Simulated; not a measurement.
Consider the ligand exchange at the Si–C bond: `C[SiH](O)CF` + H₂S → `C[SiH](O)S` + `CF`.

Program: an electronic-structure code. Geometries: PBE0-D4/def2-TZVP. ΔE: electronic, gas phase. CBS: MP2 limit from def2 TZ/QZ plus the TZ coupled-cluster correction, frozen cores. This one scheme is used for every species. Functionals use def2-TZVPP. Each species was taken in one conformer, which may not be the lowest.

(1) Is it downhill or uphill in electronic energy at CCSD(T)/CBS, and by how much? (Estimate.)

(2) What do these levels give: revPBE-D4, r2SCAN0, MP2/def2-SVP, CCSD(T)/def2-SVP, MP2/def2-QZVPP, MP2/CBS(def2)? (An estimate is asked.)

Largest T1 diagnostic among the species: 0.011.

Results:

(1) The calculation gave: Downhill: ΔE = -0.91 eV.

(2) The calculation gave: revPBE-D4 -0.91, r2SCAN0 -0.95, MP2/def2-SVP -0.91, CCSD(T)/def2-SVP -0.85, MP2/def2-QZVPP -0.97, MP2/CBS(def2) -0.98 eV.

From BLYP to BHLYP (50 % exact exchange), in def2-TZVPP and without D4, ΔE moves by −0.05 eV. At CCSD(T), def2-SVP lies +0.06 eV from the extrapolated value and def2-TZVPP +0.02 eV.

Wall-clock times of runs on species here: PBE0-D4/def2-TZVP vibrational analysis (4 runs), 2.9 s to 2.9 min each. They ran on 2 to 4 threads of Arm Neoverse V2 or Intel Xeon Platinum 8259CL (where recorded). Some shared hosts; development build.
